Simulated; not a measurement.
Species: Bh4+. Configuration: [Rn] 5f14 6d3.

Calculated with a radial shooting solver on a logarithmic mesh with Libxc functionals: Dirac Kohn-Sham, Slater X-alpha with alpha = 0.755, spin-unpolarised, spherical densities, point nucleus; open shells are shared between the two j in proportion to 2j + 1.

Energy parts (hartree):
part                    energy
total              -41930.6556
kinetic             57934.3195
electron-nucleus  -114200.1541
Hartree             15026.0033
exchange             -690.8242

Orbitals (lengths in bohr, moments of r in powers of bohr):
| orbital | occ. | eigenvalue (hartree) | <1/r> |
|---|---|---|---|
| 1s1/2 | 2 | -6257.531 | 169.7 |
| 2s1/2 | 2 | -1245.891 | 44.62 |
| 2p1/2 | 2 | -1206.094 | 44.32 |
| 2p3/2 | 4 | -896.1694 | 27.23 |
| 3s1/2 | 2 | -330.4860 | 15.75 |
| 3p1/2 | 2 | -312.6382 | 15.59 |
| 3p3/2 | 4 | -238.4052 | 11.03 |
| 3d3/2 | 4 | -212.4149 | 10.93 |
| 3d5/2 | 6 | -199.0559 | 10.20 |
| 4s1/2 | 2 | -92.89291 | 6.713 |
| 4p1/2 | 2 | -84.56078 | 6.577 |
| 4p3/2 | 4 | -63.77452 | 5.019 |
| 4d3/2 | 4 | -51.30686 | 4.853 |
| 4d5/2 | 6 | -47.80334 | 4.591 |
| 4f5/2 | 6 | -31.37098 | 4.372 |
| 4f7/2 | 8 | -30.35858 | 4.274 |
| 5s1/2 | 2 | -23.99942 | 3.081 |
| 5p1/2 | 2 | -20.42889 | 2.959 |
| 5p3/2 | 4 | -14.68035 | 2.353 |
| 5d3/2 | 4 | -9.62725 | 2.142 |
| 5d5/2 | 6 | -8.79722 | 2.033 |
| 5f5/2 | 6 | -2.99133 | 1.610 |
| 5f7/2 | 8 | -2.83765 | 1.566 |
| 6s1/2 | 2 | -5.16676 | 1.324 |
| 6p1/2 | 2 | -3.98700 | 1.204 |
| 6p3/2 | 4 | -2.92140 | 0.9529 |
| 6d3/2 | 1.2 | -1.61812 | 0.7250 |
| 6d5/2 | 1.8 | -1.52777 | 0.6867 |

The highest occupied level is 6d5/2 at -41.573 eV. Summed over all electrons, <r^2> = 46.47 bohr^2, which gives a Langevin (diamagnetic) susceptibility term of -36.8 x 10^-6 cm^3/mol.

Timing: the calculation behind this needed 0.31 s of wall time on one thread (processor not recorded).
